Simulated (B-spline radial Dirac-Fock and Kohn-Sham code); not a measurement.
## How the binding energies of Lr⁷³⁺ add up

System: lawrencium as Lr⁷³⁺ in the configuration [Ar] 3d10 4s2; nuclear rms radius 5.9465 fm (A = 266).

Method: multi-electron Dirac-Fock with separately optimised hole states, Breit and Lamb-shift corrections added in first order. Computed with a radial atomic solver. Correlation and solid-state effects are left out. Energies are counted from the vacuum level.

All terms are in eV, carry their sign (relaxation lowers the binding energy) and add up to the binding energy; ⟨r⟩ is the mean radius of the orbital in the initial state.

```csv
subshell,−ε (Koopmans),relaxation,Gaunt,retardation,QED,binding energy,⟨r⟩ (bohr)
K (1s),159341.0,-66.06,-790.58,75.40,-386.20,158173.5,0.011
L1 (2s),35374.1,-23.31,-104.99,8.72,-69.58,35184.9,0.047
L2 (2p1/2),34418.9,-29.23,-173.43,14.34,-10.14,34220.4,0.037
L3 (2p3/2),27546.3,-21.66,-102.82,26.04,-10.23,27437.7,0.049
M1 (3s),12779.3,-4.05,-25.07,2.46,-16.92,12735.8,0.121
M2 (3p1/2),12351.8,-5.14,-39.37,2.85,-3.11,12307.1,0.113
M3 (3p3/2),10635.6,-3.44,-23.38,6.14,-3.20,10611.7,0.132
M4 (3d3/2),10017.6,-5.11,-18.25,2.00,0.83,9997.1,0.113
M5 (3d5/2),9692.2,-4.40,-13.45,2.19,0.08,9676.6,0.118
N1 (4s),6301.5,-0.40,-9.07,1.05,-5.88,6287.2,0.240
```

For the deepest level, K (1s), the Breit terms make up -0.452 % of the binding energy, QED -0.244 % and orbital relaxation -0.042 %.

Spin-orbit splittings: 2p 6782.7 eV, 3p 1695.4 eV, 3d 320.5 eV.

Going to the tabulated ground configuration of the next ion removes an electron from N1 (4s), computed at 6287.2 eV. NIST lists 6290 ± 90 eV as the ionisation energy of this species (theoretical), +2.84 eV from the computed value, within the stated uncertainty.
